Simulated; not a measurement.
Reactions of C11H24 (`CCCCCCCCCCC`).

Gas-phase electronic energies from the program, PBE0-D4/def2-TZVP geometries. CBS: MP2 limit from def2 TZ/QZ plus the TZ coupled-cluster correction, frozen cores. This one scheme is used for every species. DFT in def2-TZVPP. B3LYP here is the variant with VWN-RPA as its local correlation; programs differ in this. For Ge outer-core shells are correlated without core-valence functions, which leaves a few kJ/mol of doubt a bond. Scalar relativity is left out up to krypton. Each species was taken in one conformer, which may not be the lowest.

```json
{"reaction": "`CCCCCCCCCCC` + CH₃OH → `CCCCCCCCCCO` + `CC`", "B3LYP-D4 (eV)": "-0.11", "CCSD(T)/CBS(def2) (eV)": "-0.10"}
{"reaction": "`CCCCCCCCCCC` + `OCF` → `CCCOCF` + `CCCCCCCC`", "B3LYP-D4 (eV)": "0.24", "CCSD(T)/CBS(def2) (eV)": "0.33"}
{"reaction": "`CCCCCCCCCCC` + CH₃OH → `CCCOC` + `CCCCCCCC`", "B3LYP-D4 (eV)": "0.18", "CCSD(T)/CBS(def2) (eV)": "0.27"}
{"reaction": "`CCCCCCCCCCC` + `C=CCCCC` → `C=CCCCCCCCC` + `CCCCCCC`", "B3LYP-D4 (eV)": "0.11", "CCSD(T)/CBS(def2) (eV)": "0.12"}
{"reaction": "`CCCCCCCCCCC` + `CC(C)S` → `CCC(C)(C)S` + `CCCCCCCCC`", "B3LYP-D4 (eV)": "0.03", "CCSD(T)/CBS(def2) (eV)": "0.00"}
{"reaction": "`CCCCCCCCCCC` + `Cl[SiH2][NH][GeH3]` → `CC[N]([GeH3])[SiH2]Cl` + `CCCCCCCCC`", "B3LYP-D4 (eV)": "0.33", "CCSD(T)/CBS(def2) (eV)": "0.39"}
{"reaction": "`CCCCCCCCCCC` + `SS` → `CCSS` + `CCCCCCCCC`", "B3LYP-D4 (eV)": "-0.06", "CCSD(T)/CBS(def2) (eV)": "-0.02"}
```

Largest T1 diagnostic: 0.011, for `OCF`.

Wall-clock times of runs on species here (4 to 35 atoms): PBE0-D4/def2-TZVPP single point (18 runs), 0.65 to 22 s each on 2 to 11 threads, plus one NVIDIA H100 GPU for 10 of the runs; PBE0-D4/def2-TZVP vibrational analysis (9 runs), 11 s to 3.6 min each on 2 to 4 threads, plus one NVIDIA H100 GPU for one of the runs. They ran on various AMD EPYC and Arm Neoverse processors (where recorded). Some hosts and some GPUs were shared with other jobs. The program was a development build.
